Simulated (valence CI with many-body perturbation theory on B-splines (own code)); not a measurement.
Results of a calculation; reference values are marked as such.
# Sensitivity of CI+MBPT for Ac⁸⁴⁺

Method: valence CI with perturbative core correlation (CI+MBPT): three valence electrons over a frozen Dirac-Fock core [He], a basis of 6 s, 6 p, 5 d, 3 f, 1 g functions for each j, with the one-electron correlation potential Σ1, the two-electron term Σ2, the three-electron term Σ3, Breit, model QED; selected CI, second order for the rest, scaled by the run's own slope (own B-spline code, finite nucleus).

The last digits are not significant, and no measured levels were compared; by estimate large intervals hold to a few tenths of a per cent, small ones and those within an open d or f shell to about a per cent.

The reference run has the lowest level (2s^2 2p1/2) J=1/2 and an ionisation energy of 29151.6 eV. Its largest variational space holds 3187 state functions.

Levels are named by their leading jj configuration (3d3/2^4 stands for four electrons in 3d with j = 3/2), which in mixed levels can hold well under half, so a name can repeat and another be missing. Letters in brackets count levels of one name in rising energy.

```
                     Level  Reference (Ry)  Shift (cm⁻¹)
        (2s 2p1/2^2) J=1/2           27.98         +1662
        (2s^2 2p3/2) J=3/2          255.55         -3858
(2s 2p1/2 2p3/2) J=3/2 [a]          275.45         -6264
    (2s 2p1/2 2p3/2) J=5/2          278.63         -4745
    (2s 2p1/2 2p3/2) J=1/2          285.90         -2252
(2s 2p1/2 2p3/2) J=3/2 [b]          285.92         -1220
     (2p1/2^2 2p3/2) J=3/2          314.56          +756
        (2s 2p3/2^2) J=5/2          532.33         -8420
        (2s 2p3/2^2) J=1/2          542.79         -3304
        (2s 2p3/2^2) J=3/2          542.83         -3812
     (2p1/2 2p3/2^2) J=3/2          565.23         -6351
     (2p1/2 2p3/2^2) J=5/2          566.79         -4049
```

The ionisation energy moves by -1.4 eV.

**Question.** Which of these changes was made?
A. correlating orbitals by l 3 3 3 2 1 → 4 4 0 0 0
B. natural orbitals for correlation on → off
C. highest l in the core sums 6 → 1

**Answer.** B. natural orbitals for correlation on → off.

Run times: 4 timed runs behind this needed 3.9 to 5.8 s of wall time each, on one thread of Arm Neoverse V1. The hosts were shared with other jobs, which can slow a run.
